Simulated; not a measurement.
Trial structure: ClH5O2Si2 (intended: SMILES O[Si](O)([SiH3])Cl), every atom displaced at random, sigma 0.45 A.

```xyz
10

O     -0.7775     0.2207     1.9184
Si    -0.5182    -0.5840     0.4165
O     -0.7878     1.3867    -1.1358
Si     1.4820    -0.7516    -0.1047
Cl    -1.4266    -1.2563    -1.9164
H     -1.8579     0.5197     2.2570
H     -1.9459     1.6974    -2.0359
H      1.3557    -0.1344    -1.8045
H      1.8634    -1.9209     0.7262
H      2.6129     0.8227     1.6792
```
Charge 0, spin multiplicity 1.

Question: Where does a relaxation with PBE0/def2-TZVP, restricted as run take it?

Answer: After 22 energy evaluations the energy has fallen by 343.3 kcal/mol and the intended bonds are there. Against the start: Newly counted as bonds: O1–H6 (1.17 → 0.96 Å), Si2–O3 (2.52 → 1.64 Å), Si2–Cl5 (2.59 → 2.07 Å), O3–H7 (1.50 → 0.96 Å), Si4–H8 (1.81 → 1.49 Å), Si4–H10 (2.63 → 1.49 Å). The end point (C1): minimum.

Final geometry:
Bonds (Å): O1–Si2 1.627, O1–H6 0.960, Si2–O3 1.638, Si2–Si4 2.333, Si2–Cl5 2.074, O3–H7 0.959, Si4–H8 1.487, Si4–H9 1.485, Si4–H10 1.486; angles (°): Si2–O1–H6 118.3, O1–Si2–O3 108.5, O1–Si2–Si4 107.6, O1–Si2–Cl5 111.0, O3–Si2–Si4 114.7, O3–Si2–Cl5 106.5, Si4–Si2–Cl5 108.6, Si2–O3–H7 117.5, Si2–Si4–H8 108.6, Si2–Si4–H9 110.0, Si2–Si4–H10 110.3, H8–Si4–H9 109.2, H8–Si4–H10 109.1, H9–Si4–H10 109.6.

Another start of this set ends 22.8 kcal/mol lower at this level (O[Si@@H](Cl)O[SiH3]; C1). Bonds are judged by distance (1.2 times the sum of covalent radii, 1.32 for bridging hydrogen, 1.5 where pieces are held stiffly; atoms across a flat four-ring of two O, N, S or halogen bridges, and doubly bridged s-block atoms, are not joined).
